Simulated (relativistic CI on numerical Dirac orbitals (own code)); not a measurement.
## Level scheme of No50+

Computed by Dirac-Coulomb-Breit CI, orbitals from a KLI potential per configuration, a model potential for QED, unscaled Slater integrals (own radial code, finite nucleus).

Configuration list (outside the closed core [Ar] 3d10 4p6 4d10): 4s²4f⁶, 4s²4f⁵5s, 4s²4f⁵5p, 4s4f⁷, 4s²4f⁵6s. Levels of other configurations are missing.

```csv
No.,Configuration,Term,J,E (cm⁻¹),%,Landé g,Lifetime (s)
41,4s²4f⁶,³G,5,560878,28,1.128,2.36e-05
42,4s²4f⁶,³I,6,564889,22,1.048,7.48e-06
43,4s²4f⁶,³D,1,571739,32,1.047,3.03e-06
44,4s²4f⁶,³F,3,576959,24,1.152,2.41e-06
45,4s²4f⁶,¹I,6,582106,19,1.072,4.56e-06
46,4s²4f⁶,³P,1,584048,36,1.088,3.31e-06
47,4s²4f⁶,⁵G,2,589249,19,1.016,1.01e-05
48,4s²4f⁶,⁷F,4,595316,25,1.128,3.58e-06
49,4s²4f⁶,⁷F,5,597751,31,1.120,3.64e-06
50,4s²4f⁶,³O,10,604958,40,1.047,7.65e-06
51,4s²4f⁶,⁵L,7,608886,30,1.077,4.74e-06
52,4s²4f⁶,³F,2,610910,25,1.033,3.45e-06
53,4s²4f⁶,⁵H,3,615485,17,1.093,7.97e-06
54,4s²4f⁶,⁵L,8,615790,40,1.030,5.29e-06
55,4s²4f⁶,⁵L,9,617177,46,1.048,9.93e-06
56,4s²4f⁶,³H,4,622332,26,0.989,9.97e-06
57,4s²4f⁶,⁵D,3,626594,19,1.040,6.20e-06
58,4s²4f⁶,³O,11,628048,63,1.030,1.70e-05
59,4s²4f⁶,³O,12,633286,51,1.034,5.33e-01
60,4s²4f⁶,⁵H,6,635064,27,1.038,5.24e-06
61,4s²4f⁶,³I,5,636876,25,1.059,3.46e-06
62,4s²4f⁶,⁵H,5,637173,33,1.087,5.24e-06
63,4s²4f⁶,⁵I,4,637216,22,0.983,6.28e-06
64,4s²4f⁶,⁵G,6,645326,34,1.123,5.42e-06
65,4s²4f⁶,³K,7,646042,39,1.066,8.31e-06
66,4s²4f⁶,³K,8,647755,33,1.054,8.78e-06
67,4s²4f⁶,⁵K,9,647792,32,1.060,5.95e-06
68,4s²4f⁶,⁵P,1,648651,36,1.419,3.21e-06
69,4s²4f⁶,³P,0,648830,43,,3.40e-06
70,4s²4f⁶,⁵G,3,653119,27,1.032,4.22e-06
```

Energies count from the lowest computed level; lifetimes are radiative, by E1, M1, E2, M2 decay to levels of this space only.

The mean weight of the leading LS term, summed over parents, in these 30 levels is 32 %, and that of the leading jj configuration (from the same eigenvectors) 79 %, so jj coupling describes them better and the LS labels are nominal.

At this charge energies of transitions that change n are usually good to better than 1 %, and those within a shell (Δn = 0) to a few per cent.

LS names give the leading component of a level, which can be under half, so a name can repeat, a term be missing and a line seem to break the LS rules.

Time and hardware: the calculation behind this needed 3 s on one thread (processor not recorded).
